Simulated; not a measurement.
`C[SiH](S)[GaH2]` → `[SiH3][CH2][GaH][SH]`  (isomerisation)

Calculated with an electronic-structure code (gas phase, PBE0-D4/def2-TZVP geometries, no zero-point term in ΔE). CBS: MP2 limit from def2 TZ/QZ plus the TZ coupled-cluster correction, frozen cores. DFT in def2-TZVPP. B3LYP here is the variant with VWN-RPA as its local correlation; programs differ in this. For Ga outer-core shells are correlated without core-valence functions, which leaves a few kJ/mol of doubt a bond. Scalar relativity is left out up to krypton. One conformer a species, not always the lowest. Close contacts that the SMILES don't draw, and that count in the energies: Ga···S 2.78 Å in `C[SiH](S)[GaH2]`.

`C[SiH](S)[GaH2]`:

```xyz
11

C    -1.445   -0.075   -1.120
Si    0.339    0.187   -0.628
S     0.480    1.629    1.065
Ga    1.578   -0.926    1.035
H    -2.013   -0.517   -0.299
H    -1.495   -0.758   -1.971
H    -1.913    0.869   -1.407
H     1.079    0.910   -1.699
H    -0.513    1.057    1.768
H     3.133   -0.757    1.070
H     0.770   -1.620    2.187
```

`[SiH3][CH2][GaH][SH]`:

Cartesian coordinates in Å:
```
Si 1.339 -0.508 0.648
C -0.438 -0.850 0.188
Ga -1.118 0.349 -1.211
S -1.332 2.490 -0.730
H 1.459 0.857 1.228
H 1.855 -1.486 1.644
H 2.211 -0.572 -0.558
H -1.057 -0.715 1.081
H -0.545 -1.885 -0.146
H -1.516 -0.053 -2.666
H -0.859 2.373 0.521
```

| level | ΔE (kJ/mol) |
| --- | --- |
| B3LYP | -34.1 |
| CCSD/def2-TZVPP | -43.3 |

**Question.** What does CCSD(T)/CBS give? (Best estimate.)

**Answer.** The program gave: -37.9 kJ/mol. The listed levels differ from it by 3.8, -5.4 kJ/mol.

Largest T1 diagnostic among the species: 0.013.

In def2-TZVPP, CCSD(T) changes the Hartree–Fock value by +20.0 kJ/mol (the triples alone add +3.5 kJ/mol) and MP2 changes it by +16.7 kJ/mol. From PBE to PBE0 (25 % exact exchange), in def2-TZVPP and without D4, ΔE moves by −7.1 kJ/mol.

CCSD(T)/CBS has its own doubt, a few kJ/mol and more with outer-core shells, so smaller differences from it don't rank the levels.

Wall-clock times of runs on species here (11 atoms): PBE0-D4/def2-TZVPP single point (2 runs), 3.6 s each; PBE0-D4/def2-TZVP relaxation (2 runs), 29 s to 1.8 min each; PBE0-D4/def2-TZVP vibrational analysis, 2.4 min; CCSD(T)/def2-TZVPP single point (2 runs), 2.5 to 2.6 min each. They ran on 4 threads of Arm Neoverse V2. The hosts were shared, and the program was a development build.
